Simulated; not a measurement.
The numbers below are computed, except where a source is named.
No3+, 99 electrons, occupied as [Rn] 5f13. Code: a radial shooting solver on a logarithmic mesh with Libxc functionals. Model: Dirac Kohn-Sham, B86b exchange with PBE correlation, spin-unpolarised, spherical densities, finite nucleus; open shells fill j = l - 1/2 first; Fermi nuclear charge, rms radius 5.9 fm (estimated from 0.836 A^(1/3) + 0.57 fm).

Normalised radial functions P(r) = r R(r) (large component), r in bohr:

r           5d3/2    6p3/2    7s1/2
0.00272    0.0012   0.0106   0.0579
0.003716   0.0025   0.0179   0.0607
0.005076   0.0050   0.0297   0.0587
0.006935   0.0102   0.0479   0.0491
0.009474   0.0207   0.0744   0.0288
0.01294    0.0418   0.1091  -0.0031
0.01768    0.0819   0.1474  -0.0430
0.02416    0.1536   0.1750  -0.0784
0.03274    0.2647   0.1663  -0.0870
0.04473    0.4159   0.0903  -0.0464
0.0611     0.5531  -0.0585   0.0418
0.08348    0.5510  -0.2104   0.1182
0.114      0.2569  -0.2148   0.0861
0.1558    -0.3177   0.0207  -0.0686
0.2128    -0.7833   0.3032  -0.1695
0.2908    -0.5635   0.2310  -0.0230
0.3972     0.3874  -0.2327   0.2140
0.5427     1.2680  -0.4852   0.1453
0.7414     1.3175  -0.0599  -0.2147
1.013      0.7592   0.6381  -0.3620
1.373      0.2681   0.9419  -0.0488
1.875      0.0524   0.7426   0.4610
2.562      0.0051   0.3576   0.7107
3.5        0.0002   0.1004   0.5467
4.782      0.0000   0.0140   0.2263
6.533      0.0000   0.0008   0.0458
8.924      0.0000   0.0000   0.0037

5d3/2: eigenvalue -187.17 eV, 2 radial nodes at r = 0.133, 0.355 bohr, <r> = 0.700 bohr, 90 % of the charge inside 1.01 bohr. 6p3/2: eigenvalue -50.634 eV, 4 radial nodes at r = 0.0547, 0.153, 0.344, 0.761 bohr, <r> = 1.58 bohr, 90 % of the charge inside 2.28 bohr. 7s1/2 (empty): eigenvalue -25.101 eV, 6 radial nodes at r = 0.0126, 0.0534, 0.138, 0.299, 0.621, 1.42 bohr, <r> = 2.86 bohr, 90 % of the charge inside 4.04 bohr.

The run behind this took 0.28 s (wall time) on one thread of Arm Neoverse N1. The host was shared with other jobs, which can slow a run.
